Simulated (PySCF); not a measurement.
# A survey of 33S NMR shifts

All values are calculated (PySCF 2.14): GFN2-xTB geometry, shielding tensors at PBE0/pcSseg-1 (GIAO). Rapidly exchanging positions averaged, one computed conformer, no relativistic terms, in vacuum.

Shieldings were converted by a linear fit to measured shifts: 33S (scatter 33.3 ppm rms vs sulfate, solution or neat liquid). A few per cent of atoms miss by over 2 rms, more outside the fitted compound classes.

Q: Match the shifts -15, -242, -398, -525, -576, -620 ppm to `S[SiH2][SiH2]c1ccncc1`, `C#C[C@@H]1[SiH2][SiH2]CS1`, `S[SiH2][SiH2]c1ccccn1`, `CC(=O)c1pccs1`, `C1=C[SiH2]SC=C[SiH2]1`, `O=C[C@@H]1C[Si@H]1S[SiH](O)O`.

A: -15: CC(=O)c1pccs1 (aromatic ring sulfur); -242: C#C[C@@H]1[SiH2][SiH2]CS1 (sulfide sulfur); -398: C1=C[SiH2]SC=C[SiH2]1 (sulfur bonded to C, Si, in a 7-membered ring); -525: O=C[C@@H]1C[Si@H]1S[SiH](O)O (sulfur bonded to 2 Si); -576: S[SiH2][SiH2]c1ccncc1 (sulfur bonded to Si, H); -620: S[SiH2][SiH2]c1ccccn1 (sulfur bonded to Si, H).

Timing: 6 timed runs behind this (PBE0/pcSseg-1 NMR shielding; inputs of 13 to 18 atoms) took 27 s to 1.7 min of wall time each (median 74 s), on one thread of various Arm Neoverse and Intel Xeon processors. The hosts were shared, so the times are rough.
